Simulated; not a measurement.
Results of a calculation; reference values are marked as such.
The protactinium ion Pa36+, 55 electrons, occupied as [Kr] 4d10 4f9.

Level of theory: non-relativistic Kohn-Sham, TPSS, spin-polarised, spherical densities, point nucleus; open shells are filled with parallel spins first (spin-orbit coupling, left out, can overturn this in heavy ions); meta-GGA in the generalised Kohn-Sham scheme; relativity is left out, which matters for an element this heavy (a radial shooting solver on a logarithmic mesh with Libxc functionals).

Energy parts (hartree):
part                       energy
total                 -24331.3490
kinetic                24327.9485
electron-nucleus      -55084.4784
Hartree                 6802.3777
exchange-correlation    -377.1968

Orbitals (lengths in bohr, moments of r in powers of bohr; r(max) is where P^2 peaks):
1s up: occ. 1; eigenvalue (hartree) -3656.995; <r^4> 3.423e-07; <r> 0.01661; r(max) 0.01103
1s down: occ. 1; eigenvalue (hartree) -3656.995; <r^4> 3.423e-07; <r> 0.01661; r(max) 0.01103
2s up: occ. 1; eigenvalue (hartree) -670.6374; <r^4> 0.00005364; <r> 0.06956; r(max) 0.05969
2s down: occ. 1; eigenvalue (hartree) -670.6271; <r^4> 0.00005363; <r> 0.06955; r(max) 0.05969
2p up: occ. 3; eigenvalue (hartree) -649.9665; <r^4> 0.00003329; <r> 0.05867; r(max) 0.04622
2p down: occ. 3; eigenvalue (hartree) -649.9602; <r^4> 0.00003328; <r> 0.05867; r(max) 0.04622
3s up: occ. 1; eigenvalue (hartree) -202.0428; <r^4> 0.001703; <r> 0.1728; r(max) 0.1612
3s down: occ. 1; eigenvalue (hartree) -201.7306; <r^4> 0.001698; <r> 0.1726; r(max) 0.1611
3p up: occ. 3; eigenvalue (hartree) -192.0468; <r^4> 0.001478; <r> 0.1639; r(max) 0.1511
3p down: occ. 3; eigenvalue (hartree) -191.7643; <r^4> 0.001473; <r> 0.1637; r(max) 0.1510
3d up: occ. 5; eigenvalue (hartree) -173.4877; <r^4> 0.0009440; <r> 0.1421; r(max) 0.1179
3d down: occ. 5; eigenvalue (hartree) -173.2833; <r^4> 0.0009394; <r> 0.1419; r(max) 0.1178
4s up: occ. 1; eigenvalue (hartree) -81.16579; <r^4> 0.02870; <r> 0.3576; r(max) 0.3458
4s down: occ. 1; eigenvalue (hartree) -80.84892; <r^4> 0.02885; <r> 0.3581; r(max) 0.3460
4p up: occ. 3; eigenvalue (hartree) -76.54280; <r^4> 0.02887; <r> 0.3554; r(max) 0.3418
4p down: occ. 3; eigenvalue (hartree) -76.21793; <r^4> 0.02905; <r> 0.3560; r(max) 0.3420
4d up: occ. 5; eigenvalue (hartree) -68.04114; <r^4> 0.02815; <r> 0.3473; r(max) 0.3273
4d down: occ. 5; eigenvalue (hartree) -67.69104; <r^4> 0.02840; <r> 0.3481; r(max) 0.3277
4f up: occ. 7; eigenvalue (hartree) -56.62097; <r^4> 0.02345; <r> 0.3238; r(max) 0.2727
4f down: occ. 2; eigenvalue (hartree) -56.19973; <r^4> 0.02384; <r> 0.3249; r(max) 0.2733

The highest occupied level is 4f down at -1529.3 eV. The density falls to 0.001 e/bohr^3 at r = 1.05 bohr. For comparison, the ionisation energy in NIST's Atomic Spectra Database is 1520 eV (theoretical). In exact Kohn-Sham theory the highest level is minus the ionisation energy, but local and semilocal functionals leave it too shallow, through self-interaction and a potential that decays too fast; potentials with the right tail come closer. Spin moment in Bohr magnetons: 5. The spin density at the nucleus is -8.64 e/bohr^3 (1s 0.01, 2s -1.90, 3s -17.10, 4s 10.35). Summed over all electrons, <r^2> = 4.133 bohr^2, which gives a Langevin (diamagnetic) susceptibility term of -3.27 x 10^-6 cm^3/mol.

Timing: the run behind this took 0.22 s on one thread (processor not recorded).
